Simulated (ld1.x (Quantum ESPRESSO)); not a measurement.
**What one change does to a pseudopotential (francium, TM)**

- Element: francium (Fr)
- Generator: ld1.x (Quantum ESPRESSO) 7.5
- Type: norm-conserving Troullier–Martins (Kleinman–Bylander form)
- Functional: PBE
- Relativity: scalar-relativistic
- Frozen core: [Xe] 4f14 5d10 6s2
- Valence charge: 7
- Reference configuration: 6p6 6d0 7s0 7p0 (charge +1)
- Partial waves: 6p (bound): rc 3.40 bohr; 6d (bound, empty): rc 4.20 bohr; 7s (bound, empty): rc 3.75 bohr
- Local potential: the s channel
- Core correction: a·sin(br)/r model core, default radius (core density twice the valence density)

Change: all radii but the core radius scaled by about 1.21 (s 4.54, p 4.12, d 5.10 bohr).

Cutoffs: the cutoffs (Ry, on a coarse ladder) from which the occupation-weighted sum of valence levels, in a spherical-Bessel basis at the reference potential, stays within 10 and 1 mRy of its value at 400 Ry; they do not see the model core or the augmentation charge, which bear on the density cutoff. Errors are all-electron minus pseudo energies relative to the spin-unpolarised reference configuration.

**Question.** What does the change do?

**Answer.** Both files are very soft (loose and tight cutoff 6 and 12 Ry → 8 and 10 Ry on this coarse ladder); of the 6 tests that both files solve, the error grows in 0 and shrinks in 2 by more than 15 % and 0.3 meV (median size 3.2 → 2.4 meV); neither file shows a bound ghost.

```csv
quantity,base,changed
"cutoff, loose",6 Ry,8 Ry
"cutoff, tight",12 Ry,10 Ry
bound ghosts,none,none
"error for 6p6 6d0 7s1 7p0, meV [ΔE -4.04 eV]",+0.6,+0.6
"error for 6p6 6d0 7s0.5 7p0, meV [ΔE -2.50 eV]",-0.2,-0.1
"error for 6p6 6d0 7s0 7p1, meV [ΔE -2.43 eV]",-82,-84
"error for 6p5 6d0 7s1 7p0, meV [ΔE 12.24 eV]",-198,-220
"error for 6p6 6d0.5 7s0.5 7p0, meV [ΔE -3.07 eV]",-1.8,-1.3
"error for 6p6 6d1 7s0 7p0, meV [ΔE -2.11 eV]",-4.6,-3.5
```

Timing: two timed runs behind this took 1.8 s of wall time each, on one thread (processor not recorded).
